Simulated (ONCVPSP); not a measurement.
Building the ONCV potential for californium (PBE, scalar-relativistic).

ONCVPSP 4.0.1 was run on this input:

```
# ATOM AND REFERENCE CONFIGURATION
# atsym  z   nc   nv     iexc    psfile
  Cf 98.00   14    4        4      upf
#
#   n    l    f
    1    0    2.00
    2    0    2.00
    2    1    6.00
    3    0    2.00
    3    1    6.00
    3    2   10.00
    4    0    2.00
    4    1    6.00
    4    2   10.00
    4    3   14.00
    5    0    2.00
    5    1    6.00
    5    2   10.00
    6    0    2.00
    5    3   10.00
    6    1    6.00
    6    2    0.50
    7    0    1.50
#
# PSEUDOPOTENTIAL AND OPTIMIZATION
# lmax
    3
#
#   l,   rc,      ep,       ncon, nbas, qcut
    0    3.45    0.00    5    9    1.80
    1    2.30    0.00    5   10    5.00
    2    3.15    0.00    4    9    3.00
    3    1.00    0.00    4    9   12.70
#
# LOCAL POTENTIAL
# lloc, lpopt,  rc(5),   dvloc0
    4    2    0.70    0.00
#
# VANDERBILT-KLEINMAN-BYLANDER PROJECTORs
# l, nproj, debl
    0    3    2.20
    1    2    0.60
    2    2    3.50
    3    1    3.10
#
# MODEL CORE CHARGE
# icmod, fcfact, rcfact
    3    3.00    1.55
#
# LOG DERIVATIVE ANALYSIS
# epsh1, epsh2, depsh
   -2.00    5.00    0.02
#
# OUTPUT GRID
# rlmax, drl
    6.00    0.01
#
# TEST CONFIGURATIONS
# ncnf
    4
# nvcnf
#   n    l    f
    4
    5    3   10.00
    6    1    6.00
    6    2    0.00
    7    0    2.00
#
    4
    5    3   10.00
    6    1    6.00
    6    2    0.00
    7    0    1.00
#
    4
    5    3   10.00
    6    1    6.00
    6    2    0.00
    7    0    0.00
#
    4
    5    3   10.00
    6    1    6.00
    6    2    0.00
    7    0    1.50
#
```

Command:

```bash
oncvpsp.x < Cf.dat > Cf.out
```

Output (shortened: citation, most of the input echo, consistency checks and plot data are left out):

```
ONCVPSP  (Optimized Norm-Conservinng Vanderbilt PSeudopotential)
scalar-relativistic version 4.0.1

#   n    l    f        energy (Ha)
    1    0    2.00    -4.9918884E+03
    2    0    2.00    -9.5662293E+02
    2    1    6.00    -7.7415727E+02
    3    0    2.00    -2.4630219E+02
    3    1    6.00    -1.9645421E+02
    3    2   10.00    -1.5772506E+02
    4    0    2.00    -6.4994496E+01
    4    1    6.00    -4.8776402E+01
    4    2   10.00    -3.4030156E+01
    4    3   14.00    -1.8927787E+01
    5    0    2.00    -1.4788640E+01
    5    1    6.00    -9.6331562E+00
    5    2   10.00    -4.6438352E+00
    6    0    2.00    -2.0651288E+00
    5    3   10.00    -1.4634530E-01
    6    1    6.00    -8.8421874E-01
    6    2    0.50    -2.8516634E-02
    7    0    1.50    -1.4656642E-01

Reference configufation results
  iterations    33
  all-electron total energy (Ha)   -3.29456856D+04

Begin loop to  construct optimized pseudo wave functions
and semi-local pseudopoentials for all angular momenta

   Wellstate for l =  0  n = 10
     eigenvalue =   2.0534
     asymptotic potential =   2.5534
     half-point radius =  6.1288

   Wellstate for l =  0  n = 12
     eigenvalue =   4.2534
     asymptotic potential =   4.7534
     half-point radius =  6.1905

Calculating optimized projector #   1

 for l=   0

    Fraction of norm inside rc  0.412319
    Optimizing pswf for qcut=   1.80 a_B^-1,  ecut=   1.62 Ha
    Residual kinetic energy error=  2.86D-03 Ha

    Energy error per electron        Cutoff
         Ha          eV             Ha
         0.01000     0.27211        1.13
         0.00100     0.02721        3.33
         0.00010     0.00272       15.19
         0.00001     0.00027       18.42

Calculating optimized projector #   2

 for l=   0

    Fraction of norm inside rc  0.199367
    Optimizing pswf for qcut=   1.80 a_B^-1,  ecut=   1.62 Ha
    Residual kinetic energy error=  3.37D-01 Ha

    Energy error per electron        Cutoff
         Ha          eV             Ha
         0.01000     0.27211        8.98
         0.00100     0.02721       21.04
         0.00010     0.00272       24.39
         0.00001     0.00027       26.41

Calculating optimized projector #   3

 for l=   0

    Fraction of norm inside rc  0.127743
    Optimizing pswf for qcut=   1.80 a_B^-1,  ecut=   1.62 Ha
    Residual kinetic energy error=  9.89D-01 Ha

    Energy error per electron        Cutoff
         Ha          eV             Ha
         0.01000     0.27211        9.07
         0.00100     0.02721       18.61
         0.00010     0.00272       28.32
         0.00001     0.00027       32.03

WARNING wellstate: negative energy specified for n= 7 l=  1
WARNING scattering state with energy  0.25000000
WARNING will be used for the first projector

   Wellstate for l =  1  n =  7
     eigenvalue =   0.2500
     asymptotic potential =   0.7500
     half-point radius =  4.4924

Calculating optimized projector #   1

 for l=   1

    Fraction of norm inside rc  0.872660
    Optimizing pswf for qcut=   5.01 a_B^-1,  ecut=  12.53 Ha
    Residual kinetic energy error=  9.85D-05 Ha

    Energy error per electron        Cutoff
         Ha          eV             Ha
         0.01000     0.27211        4.40
         0.00100     0.02721        8.72
         0.00010     0.00272       12.50
         0.00001     0.00027       57.65

Calculating optimized projector #   2

 for l=   1

    Fraction of norm inside rc  0.108095
    Optimizing pswf for qcut=   5.01 a_B^-1,  ecut=  12.53 Ha
    Residual kinetic energy error=  8.98D-05 Ha

    Energy error per electron        Cutoff
         Ha          eV             Ha
         0.01000     0.27211        4.00
         0.00100     0.02721        8.39
         0.00010     0.00272       12.37
         0.00001     0.00027       30.25

   Wellstate for l =  2  n = 10
     eigenvalue =   3.4715
     asymptotic potential =   3.9715
     half-point radius =  5.5539

Calculating optimized projector #   1

 for l=   2

    Fraction of norm inside rc  0.410053
    Optimizing pswf for qcut=   3.00 a_B^-1,  ecut=   4.51 Ha
    Residual kinetic energy error=  9.61D-04 Ha

    Energy error per electron        Cutoff
         Ha          eV             Ha
         0.01000     0.27211        3.21
         0.00100     0.02721        4.49
         0.00010     0.00272       19.59
         0.00001     0.00027       30.83

Calculating optimized projector #   2

 for l=   2

    Fraction of norm inside rc  0.154151
    Optimizing pswf for qcut=   3.00 a_B^-1,  ecut=   4.51 Ha
    Residual kinetic energy error=  4.21D-01 Ha

    Energy error per electron        Cutoff
         Ha          eV             Ha
         0.01000     0.27211        7.06
         0.00100     0.02721       26.56
         0.00010     0.00272       38.77
         0.00001     0.00027       46.99

Calculating optimized projector #   1

 for l=   3

    Fraction of norm inside rc  0.440734
    Optimizing pswf for qcut=  12.70 a_B^-1,  ecut=  80.70 Ha
    Residual kinetic energy error=  4.12D-04 Ha

    Energy error per electron        Cutoff
         Ha          eV             Ha
         0.01000     0.27211       62.91
         0.00100     0.02721       75.55
         0.00010     0.00272      168.67
         0.00001     0.00027      342.83

Construct Vanderbilt / Kleinmman-Bylander projectors

B matrix Hermiticity error, ll=   0
   1   2    7.6174E-05
   1   3    1.1636E-04
   2   3   -1.2007E-04

  Orthonormal projector coefficients  2.0525E+01  3.6825E+00  1.2206E+00

B matrix Hermiticity error, ll=   1
   1   2    1.2912E-04

  Orthonormal projector coefficients  1.5548E+01  9.8538E-01

B matrix Hermiticity error, ll=   2
   1   2   -9.8662E-05

  Orthonormal projector coefficients  6.0587E+00 -3.7310E+00

Model core correction analysis
  based on d2Exc/dn_idn_j

d2excae - all-electron derivatives

   -1.497085D-02   -1.080995D-02   -2.728864D-03   -1.987700D-03
   -1.080978D-02   -1.929926D-02   -6.306090D-03   -3.286465D-03
   -2.728689D-03   -6.305847D-03   -1.697853D-02   -1.959672D-02
   -1.987249D-03   -3.285206D-03   -1.959659D-02   -2.619213D-02

d2excps - pseudofunction derivatives with no core correction

   -2.833880D-02   -1.587358D-02   -2.945219D-03   -1.859221D-03
   -1.587349D-02   -2.075719D-02   -6.612551D-03   -3.891155D-03
   -2.945024D-03   -6.612317D-03   -1.751954D-02   -2.006475D-02
   -1.858729D-03   -3.889833D-03   -2.006447D-02   -2.639315D-02

rms 2nd derivative error    3.823658E-03

rmatch, rhocmatch    1.0424   10.8483

Teter function model core charge with specified parameters

d2excps - pseudofunction derivatives with core correction

   -1.911053D-02   -1.216005D-02   -2.747543D-03   -1.791373D-03
   -1.215993D-02   -1.753277D-02   -6.278525D-03   -3.791873D-03
   -2.747359D-03   -6.278259D-03   -1.738977D-02   -1.999417D-02
   -1.790885D-03   -3.790539D-03   -1.999390D-02   -2.634360D-02

rms 2nd derivative error    1.250028E-03

Pseudoatom total energy  -99.470235

Diagnostic tests using Vanderbilt-Kleinman-Bylander pseudopotentials
  1 or more projectors used as specified by nproj input data

   l    rcore       rmatch      e in        delta e   norm test  slope test

   0   3.4690507   3.5743786  -0.1465664  -0.0000002   1.0000083   1.0000144
   0   3.4690507   3.5743786   2.0534336   0.0000172   1.0001577   1.0001577
   0   3.4690507   3.5743786   4.2534336   0.0000575   1.0001733   1.0001733

   1   2.3096595   2.3797857  -0.8842187  -0.0000005   1.0001148   1.0001191
   1   2.3096595   2.3797857   0.2500000   0.0000060   1.0002388   1.0002388

   2   3.1524119   3.2481259  -0.0285166   0.0000002   1.0000042   1.0000009
   2   3.1524119   3.2481259   3.4714834   0.0000180   0.9999973   0.9999973

   3   1.0056078   1.0361402  -0.1463453   0.0001462   1.0000468   0.9999662

 Testing for bound ghosts
   n   l    E NL Schr. Eq   E Basis Diag.   E Cutoff

       0                      -16.495496     37.06  WARNING - GHOST(-)
       0                       -1.039693     37.06  WARNING - GHOST(-)
   1   0       -0.146567       -0.145858     37.06

       1                       -6.649353     93.96  WARNING - GHOST(-)
   2   1       -0.884219       -0.884205     93.96

       2                       -6.100830     44.51  WARNING - GHOST(-)
   3   2       -0.028516       -0.023759     44.51

   4   3       -0.146199       -0.118999    383.49

 Testing for highly-localized positive-energy ghosts
       l    <radius>/rc     E Basis Diag.   E Cutoff

Test configuration 0

   n   l     f        eae           eps        diff
   1   0  2.0000-4991.88842229
   2   0  2.0000 -956.62293468
   2   1  6.0000 -774.15727298
   3   0  2.0000 -246.30218525
   3   1  6.0000 -196.45420527
   3   2 10.0000 -157.72506220
   4   0  2.0000  -64.99449618
   4   1  6.0000  -48.77640196
   4   2 10.0000  -34.03015646
   4   3 14.0000  -18.92778726
   5   0  2.0000  -14.78864011
   5   1  6.0000   -9.63315620
   5   2 10.0000   -4.64383522
   6   0  2.0000   -2.06512875
   5   3 10.0000   -0.14634530   -0.14619911    1.46D-04
   6   1  6.0000   -0.88421874   -0.88421928   -5.32D-07
   6   2  0.5000   -0.02851663   -0.02851648    1.53D-07
   7   0  1.5000   -0.14656642   -0.14656662   -2.00D-07

    Total energies and differences
      AE_ref= -3.29456856D+04  AE_tst= -3.29456856D+04  dif=  0.00D+00
      PS_ref= -9.94702347D+01  PS_tst= -9.94702347D+01  dif= -5.68D-14
      PSP excitation error=  5.68D-14

Test configuration 1

   n   l     f        eae           eps        diff
   1   0  2.0000-4991.89003440
   2   0  2.0000 -956.62518049
   2   1  6.0000 -774.15952533
   3   0  2.0000 -246.30427936
   3   1  6.0000 -196.45629640
   3   2 10.0000 -157.72720708
   4   0  2.0000  -64.99659712
   4   1  6.0000  -48.77852062
   4   2 10.0000  -34.03229498
   4   3 14.0000  -18.92990216
   5   0  2.0000  -14.79091877
   5   1  6.0000   -9.63554450
   5   2 10.0000   -4.64650888
   6   0  2.0000   -2.06885748
   5   3 10.0000   -0.14938133   -0.14948743   -1.06D-04
   6   1  6.0000   -0.88714023   -0.88711578    2.45D-05
   7   0  2.0000   -0.14597635   -0.14592903    4.73D-05

    Total energies and differences
      AE_ref= -3.29456856D+04  AE_tst= -3.29457445D+04  dif= -5.90D-02
      PS_ref= -9.94702347D+01  PS_tst= -9.95292792D+01  dif= -5.90D-02
      PSP excitation error=  9.30D-05

Test configuration 2

   n   l     f        eae           eps        diff
   1   0  2.0000-4992.13373404
   2   0  2.0000 -956.86794043
   2   1  6.0000 -774.40230181
   3   0  2.0000 -246.54621775
   3   1  6.0000 -196.69822999
   3   2 10.0000 -157.96916272
   4   0  2.0000  -65.23866065
   4   1  6.0000  -49.02060317
   4   2 10.0000  -34.27436874
   4   3 14.0000  -19.17188926
   5   0  2.0000  -15.03309071
   5   1  6.0000   -9.87792572
   5   2 10.0000   -4.88927303
   6   0  2.0000   -2.31404783
   5   3 10.0000   -0.39276637   -0.39095351    1.81D-03
   6   1  6.0000   -1.13187323   -1.13102530    8.48D-04
   7   0  1.0000   -0.34368911   -0.34377116   -8.21D-05

    Total energies and differences
      AE_ref= -3.29456856D+04  AE_tst= -3.29455022D+04  dif=  1.83D-01
      PS_ref= -9.94702347D+01  PS_tst= -9.92867743D+01  dif=  1.83D-01
      PSP excitation error= -9.81D-05

Test configuration 3

psatom: WARNING lschvkbb convergence error n,l,iter=   3   2   3
ea(ii),et,emin,emax -2.851648E-02 -3.136813E-02 -3.136813E-02 -3.136813E-02
run_config: WARNING for fully non-local PS atom, stg. 1
 WARNING no output for configuration 4

Test configuration 4

   n   l     f        eae           eps        diff
   1   0  2.0000-4992.00637841
   2   0  2.0000 -956.74112436
   2   1  6.0000 -774.27547706
   3   0  2.0000 -246.41986878
   3   1  6.0000 -196.57188395
   3   2 10.0000 -157.84280414
   4   0  2.0000  -65.11224269
   4   1  6.0000  -48.89417511
   4   2 10.0000  -34.14794603
   4   3 14.0000  -19.04551554
   5   0  2.0000  -14.90661894
   5   1  6.0000   -9.75133955
   5   2 10.0000   -4.76247888
   6   0  2.0000   -2.18596405
   5   3 10.0000   -0.26569600   -0.26499178    7.04D-04
   6   1  6.0000   -1.00419731   -1.00380429    3.93D-04
   7   0  1.5000   -0.24134640   -0.24134240    4.00D-06

    Total energies and differences
      AE_ref= -3.29456856D+04  AE_tst= -3.29456481D+04  dif=  3.75D-02
      PS_ref= -9.94702347D+01  PS_tst= -9.94327780D+01  dif=  3.75D-02
      PSP excitation error=  3.36D-05
```

Note: ghosts flagged at negative energy: s at -448.9 eV, s at -28.3 eV, p at -180.9 eV, d at -166.0 eV; no localised positive-energy state flagged. A true bound ghost makes a file unfit for plane-wave use.

The run took about 6.2 s on one core of a shared server CPU.
